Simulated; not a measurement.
Reactions of `CN1CCC1`.

Gas-phase electronic energies from the program, PBE0-D4/def2-TZVP geometries. CBS: MP2 limit from def2 TZ/QZ plus the TZ coupled-cluster correction, frozen cores. This one scheme is used for every species, atoms too. Functionals use def2-TZVPP. Open shells (•) are unrestricted, without spin–orbit coupling. Spin–orbit coupling would lower the free atoms: a little for C. For As outer-core shells are correlated without core-valence functions, so the limit isn't a true one: a few kJ/mol of doubt a bond, and 10 to 20 or more in all where bonds break to atoms. Scalar relativity is left out up to krypton. One conformer a species, not always the lowest.

```tsv
reaction	CCSD(T)/CBS(def2) (kJ/mol)
`CN1CCC1` + `C1[SiH2][AsH]1` → `C[As]1C[SiH2]1` + `C1CNC1`	?
`CN1CCC1` → `C=CN(C)C`	-28
`CN1CCC1` → `NC1CCC1`	-48
`CN1CCC1` + `OB[SiH3]` → `COB[SiH3]` + `C1CNC1`	36
`CN1CCC1` → `CC1CCN1`	-25
`CN1CCC1` → `C=C(C)CN`	-66
`CN1CCC1` → 4 C• + 9 H• + N•	5470
`CN1CCC1` → `[CH2]` (triplet) + `C1CNC1`	?
```

Q: Fill in the missing values. (Best estimate.)

A: The calculation gave: `CN1CCC1` + `C1[SiH2][AsH]1` → `C[As]1C[SiH2]1` + `C1CNC1`: -21.8 kJ/mol; `CN1CCC1` → `[CH2]` (triplet) + `C1CNC1`: +424.9 kJ/mol.

Largest T1 diagnostic: 0.014, for `OB[SiH3]`.

Wall-clock times of runs on species here: CCSD(T)/def2-TZVPP single point (11 runs), 1 s to 4.4 min each. They ran on 2 to 4 threads of various AMD EPYC, Arm Neoverse and Intel Xeon processors, plus one NVIDIA H100 GPU for one of the runs. Shared hosts and GPUs; development build.
